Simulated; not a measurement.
`O=CS[SiH2]O` and `CSC=O` differ in one atom or group.

PBE0-D4/def2-TZVP geometries, multiplicity 1. Each molecule was computed in one conformer, which needn't be the lowest.

| property | `O=CS[SiH2]O` |
| --- | --- |
| LUMO energy (PBE/def2-TZVPP) / eV | -2.48 |
| size of the dipole moment (B3LYP/def2-TZVPP) / D | 1.19 |
| LUMO energy (PBE0/def2-TZVPP) / eV | -1.45 |
| size of the dipole moment (ωB97M-V/def2-TZVPP) / D | 1.22 |
| HOMO–LUMO gap (PBE0/def2-TZVPP) / eV | 6.71 |
| HOMO energy (PBE0/def2-TZVPP) / eV | -8.16 |

Question: Give the same properties after the change, and the shifts. (Best estimate.)

Answer: Computed: 
| property | `CSC=O` | shift |
| --- | --- | --- |
| LUMO energy (PBE/def2-TZVPP) / eV | -1.83 | 0.65 |
| size of the dipole moment (B3LYP/def2-TZVPP) / D | 1.74 | 0.55 |
| LUMO energy (PBE0/def2-TZVPP) / eV | -0.78 | 0.67 |
| size of the dipole moment (ωB97M-V/def2-TZVPP) / D | 1.68 | 0.46 |
| HOMO–LUMO gap (PBE0/def2-TZVPP) / eV | 6.78 | 0.07 |
| HOMO energy (PBE0/def2-TZVPP) / eV | -7.56 | 0.60 |

With PBE0 the HOMO rises by 0.60 eV and the LUMO rises by 0.67 eV, so the gap widens by about 0.07 eV. PBE moves the HOMO by 0.49 eV and ωB97M-V by 0.59 eV. Dipoles are sizes alone; their direction can turn.

B3LYP here is the variant with VWN-RPA as its local correlation; programs differ in this.

Positive LUMOs are unbound, so they and the gaps depend on the basis.

Wall times of runs on species here (8 to 9 atoms): PBE0-D4/def2-TZVPP single point (2 runs), 2.6 to 4.6 s each on 2 to 4 threads; B97M-V/def2-TZVPP single point, 8 s on 2 threads; PBE0-D4/def2-TZVP relaxation (2 runs), 33 to 58 s each on 2 to 4 threads; PBE0-D4/def2-TZVP vibrational analysis, 93 s on 2 threads. They ran on Arm Neoverse N1 or Arm Neoverse V1. The hosts were shared, so the times are rough. The program was a development build.
